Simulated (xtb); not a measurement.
Intended: C8H12, singlet, at a GFN2-xTB geometry, atoms displaced at random by about 0.06 Å a coordinate, GFN2-xTB (xtb).

Input for xtb:
```
$ xtb mol.xyz --gfn 2 --chrg 0 --uhf 0 --opt --iterations 3 --json

# file mol.xyz
20

C     -0.68893005    -1.75113708    -0.02061172
C      0.58746413    -1.71790865    -0.11582558
C      1.51903212    -0.64810092    -0.47296687
C      1.57698946     0.51147973     0.63412607
C      0.63593069     1.66310415     0.05030488
C     -0.68521138     1.78251217     0.16530419
C     -1.65405118     0.64674092     0.54618786
C     -1.51149614    -0.62981261    -0.53568359
H     -1.22115772    -2.56373742     0.21836354
H      1.17526843    -2.58492656     0.19348570
H      1.19919878    -0.16270348    -1.51326843
H      2.69887970    -0.97109713    -0.75470754
H      2.39702589     0.87430820     0.83898778
H      1.24739454     0.12447481     1.46749691
H      1.22519632     2.62082810    -0.30108698
H     -1.06509466     2.61147367    -0.21308999
H     -1.15806350     0.20026446     1.45061318
H     -2.62589406     0.98878913     0.52914654
H     -1.13864248    -0.14547687    -1.43958895
H     -2.47046013    -0.99849598    -0.60366319
```

It wrote (shortened):

```
          :  Broyden damping             0.4000000          :
          :  net charge                          0          :
          :  unpaired electrons                  0          :
          ...................................................

 iter      E             dE          RMSdq      gap      omega  full diag
   1    -23.5292049 -0.235292E+02  0.372E+00    4.55       0.0  T
   2    -23.5628240 -0.336191E-01  0.213E+00    4.49       1.0  T
   3    -23.5629787 -0.154654E-03  0.723E-01    4.44       1.0  T

   *** convergence criteria cannot be satisfied within 3 iterations ***

         #    Occupation            Energy/Eh            Energy/eV
      -------------------------------------------------------------
         1        2.0000           -0.6327225             -17.2173
       ...           ...                  ...                  ...
        16        2.0000           -0.4492522             -12.2248
        17        2.0000           -0.4470965             -12.1661
        18        2.0000           -0.4324352             -11.7672
        19        2.0000           -0.4234891             -11.5237
        20        2.0000           -0.4109781             -11.1833
        21        2.0000           -0.3956771             -10.7669
ERROR STOP

Error termination. Backtrace:
        22        2.0000           -0.3787737             -10.3070 (HOMO)
        23                         -0.2156423              -5.8679 (LUMO)
        24                         -0.1865295              -5.0757
        25                         -0.0231038              -0.6287
        26                         -0.0045865              -0.1248
        27                          0.0262253               0.7136
       ...                                ...                  ...
        44                          0.7972221              21.6935
      -------------------------------------------------------------
                  HL-Gap            0.1631314 Eh            4.4390 eV
             Fermi-level           -0.2972080 Eh           -8.0874 eV

########################################################################
[ERROR] Program stopped due to fatal error
-3- Single point calculation terminated
-2- xtb_calculator_singlepoint: Electronic structure method terminated
-1- scf: Self consistent charge iterator did not converge
########################################################################

abnormal termination of xtb
```

Problem. What went wrong, and how is it mended?

Solution. --iterations 3 is too few SCF cycles. The run doesn't converge: `-1- scf: Self consistent charge iterator did not converge`. Mend: leave the default.
```diff
-$ xtb mol.xyz --gfn 2 --chrg 0 --uhf 0 --opt --iterations 3 --json
+$ xtb mol.xyz --gfn 2 --chrg 0 --uhf 0 --opt --json
```
The mended run converges to a total energy of -23.19431 Eh at the optimised geometry. The E column of the SCF iterations is the electronic part only, without the repulsion energy; that part ends at -23.56434 Eh.
